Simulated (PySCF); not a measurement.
All values below come from PySCF with B3LYP-D3(BJ)/def2-TZVP // B3LYP-D3(BJ)/def2-SVP. All species are isolated molecules in the gas phase. One relaxed conformer stands for a flexible species; it need not be the lowest. B3LYP has the VWN-RPA correlation part, as in Gaussian. 

Reference species: [B(CH3)3(H2O)] (neutral, multiplicity 1).

The S1 oscillator strength is 0.012 and the HOMO is -7.63 eV. The HOMO–LUMO gap comes out as 7.20 eV.

Changed species: [B(CH3)3(NCH)] (adduct with NCH; the reference has adduct with H2O).

Problem. What does the change do to the S1 oscillator strength, HOMO and HOMO–LUMO gap?

Solution. the S1 oscillator strength decreases by 0.012, to 0.000; the HOMO goes up by 0.37 eV, to -7.26 eV; the HOMO–LUMO gap drops by 1.30 eV, to 5.90 eV.
